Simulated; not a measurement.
Neutral fermium inside a hard spherical wall (all orbitals vanish at R), configuration held at [Rn] 5f12 7s2 and not refilled when levels cross. Method: scalar-relativistic Kohn-Sham, PBE, spin-polarised, spherical densities, finite nucleus; open shells are filled with parallel spins first (spin-orbit coupling, left out, can overturn this in heavy ions); Fermi nuclear charge, rms radius 5.89 fm (estimated from 0.836 A^(1/3) + 0.57 fm); computed with a radial shooting solver on a logarithmic mesh with Libxc functionals. Eigenvalues in eV for spin up, with the zero of energy where the potential of the charges vanishes at infinity; a dash marks a level that is unbound or too diffuse for the functional's potential to be trusted. A positive occupied level is held by the wall or, in an anion where self-interaction has pushed it up, behind a barrier. The pressure on the wall is -dE/dV.

R (bohr)  E (hartree)  kinetic (hartree)    e(6s)    e(6p)   e(5f)   e(7s)  e(7p, empty)  e(6d, empty)  pressure (GPa)
free      -34692.7563          42386.829  -60.286  -25.268  -5.544  -4.077        -0.845        -0.566               0
20        -34692.7563          42386.829  -60.286  -25.268  -5.544  -4.077        -0.843        -0.565        < 0.0001
15        -34692.7563          42386.829  -60.285  -25.267  -5.543  -4.076        -0.818        -0.557        < 0.0001
10        -34692.7547          42386.847  -60.172  -25.155  -5.433  -3.984        -0.421        -0.388          0.0394
8         -34692.7442          42386.927  -59.781  -24.770  -5.047  -3.617         0.519         0.078           0.434
7         -34692.7241          42387.051  -59.295  -24.296  -4.569  -3.081         1.683         0.649            1.50
6         -34692.6702          42387.334  -58.417  -23.452  -3.699  -1.906         4.019         1.730            5.57
4         -34691.9848          42390.428  -53.213  -18.639   1.658   8.643        22.002         8.955             144
3.5       -34691.2315          42393.780  -49.528  -15.125   5.669  17.961        36.148        14.444             423
3         -34689.4230          42401.623  -42.807   -8.189  13.264  37.086        62.983        25.059            1460
2         -34668.6647          42481.009    3.434   49.011  62.822  189.09        250.11        106.82           32900

Timing: 11 timed runs behind this took 0.34 to 0.45 s of wall time each (median 0.36 s), on one thread (processor not recorded).
